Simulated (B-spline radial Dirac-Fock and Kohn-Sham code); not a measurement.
## Binding energies of U⁺

System: uranium as U⁺, configuration [Rn] 5f1 6d2 7s2 (not the ground configuration); nuclear rms radius 5.8571 fm (A = 238).

Method: Dirac-Fock (average of configuration) total-energy differences with a finite nucleus, the Breit interaction including its frequency dependence, and self-energy and vacuum-polarisation corrections. Computed with a radial atomic solver. The model has no electron correlation. Energies are counted from the vacuum level.

All terms are in eV, carry their sign (relaxation lowers the binding energy) and add up to the binding energy; ⟨r⟩ is the mean radius of the orbital in the initial state.

```
  subshell  −ε (Koopmans)  relaxation    Breit      QED  binding energy  ⟨r⟩ (bohr)
    K (1s)       116457.2     -104.57  -479.80  -256.08        115616.8       0.014
   L1 (2s)        21953.9      -62.51   -59.42   -42.32         21789.7       0.057
L2 (2p1/2)        21143.9      -68.37   -98.37    -3.26         20973.9       0.046
L3 (2p3/2)        17312.6      -62.27   -52.54    -5.47         17192.3       0.056
   M1 (3s)         5640.6      -35.22   -11.65    -9.94          5583.8       0.147
M2 (3p1/2)         5273.1      -36.83   -19.76    -1.04          5215.4       0.138
M3 (3p3/2)         4381.2      -33.49    -9.78    -1.45          4336.5       0.157
M4 (3d3/2)         3801.4      -37.21    -8.58     0.72          3756.3       0.135
M5 (3d5/2)         3621.8      -36.11    -5.61     0.27          3580.4       0.141
   N1 (4s)         1496.7      -16.25    -2.59    -2.61          1475.3       0.320
N2 (4p1/2)         1330.0      -16.42    -4.55    -0.20          1308.8       0.318
N3 (4p3/2)         1094.5      -14.68    -1.88    -0.31          1077.6       0.353
N4 (4d3/2)          827.6      -14.96    -1.34     0.23           811.5       0.351
N5 (4d5/2)          783.9      -14.44    -0.64     0.12           769.0       0.361
N6 (4f5/2)          432.1      -15.24     0.09     0.21           417.2       0.351
N7 (4f7/2)          420.9      -14.97     0.40     0.17           406.5       0.357
   O1 (5s)          361.1       -6.66    -0.51    -0.62           353.3       0.671
O2 (5p1/2)          293.7       -6.44    -0.91    -0.01           286.3       0.698
O3 (5p3/2)          238.0       -5.69    -0.28    -0.04           232.0       0.772
O4 (5d3/2)          135.2       -5.10    -0.10     0.08           130.1       0.863
O5 (5d5/2)          126.7       -4.89     0.03     0.06           121.9       0.889
 O6,7 (5f)          24.52       -2.88     0.13     0.04           21.81       1.307
   P1 (6s)          72.48       -2.05    -0.08    -0.12           70.22       1.457
P2 (6p1/2)          49.83       -1.86    -0.15     0.01           47.84       1.605
P3 (6p3/2)          39.10       -1.47    -0.03     0.01           37.61       1.808
 P4,5 (6d)          14.33       -0.65     0.01     0.02           13.71       2.631
   Q1 (7s)          12.50       -0.22    -0.01    -0.02           12.25       3.627
```

For the deepest level, K (1s), the Breit terms make up -0.415 % of the binding energy, QED -0.221 % and orbital relaxation -0.090 %.

Spin-orbit splittings: 2p 3781.6 eV, 3p 878.9 eV, 3d 175.9 eV, 4p 231.2 eV, 4d 42.51 eV, 4f 10.67 eV, 5p 54.34 eV, 5d 8.22 eV.
